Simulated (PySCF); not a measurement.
Isomers of C7H8O2, one conformer each; single-point electronic energies without zero-point terms and without any empirical dispersion term.

Level: CAM-B3LYP/def2-SVPD in PySCF, non-relativistic, each on one gas-phase PBE0-D3(BJ)/def2-SVP geometry that isn't relaxed in the solvent. The solvent is an IEF-PCM continuum (van der Waals radii × 1.2). Only the electrostatic response of the medium enters.

```csv
isomer,"relative energy, gas (kcal/mol)",dipole (D)
`COC(=O)C1C=CC=C1`,0.0,1.86
`C=C/C=C/C=C/OC=O`,15.3,1.68
```

Problem. How do the relative energies look in cyclohexane (ε = 2.017)?

Solution. 
```json
{"isomer": "`COC(=O)C1C=CC=C1`", "relative energy, solvent (kcal/mol)": "0.0", "E(solvent) − E(gas) (kcal/mol)": "-2.4", "dipole in solvent (D)": "2.10"}
{"isomer": "`C=C/C=C/C=C/OC=O`", "relative energy, solvent (kcal/mol)": "15.3", "E(solvent) − E(gas) (kcal/mol)": "-2.4", "dipole in solvent (D)": "1.85"}
```

The order is unchanged. Conformers: `[CH3:1][O:2][C:3](=[O:4])[CH:5]1[CH:6]=[CH:7][CH:8]=[CH:9]1` with C1–O2–C3–O4 -1°, O2–C3–C5–C6 -54°; `[CH2:1]=[CH:2]/[CH:3]=[CH:4]/[CH:5]=[CH:6]/[O:7][CH:8]=[O:9]` with C1–C2–C3–C4 180°, C3–C4–C5–C6 180°, C5–C6–O7–C8 180°, C6–O7–C8–O9 0°. The gains span 0.0 kcal/mol, the gas-phase energies 15.3 kcal/mol.

Cost: 4 timed runs behind this (TDDFT CAM-B3LYP/def2-SVPD; inputs of 17 atoms) took 2.2 to 3.3 min of wall time each, on one thread (processor not recorded).
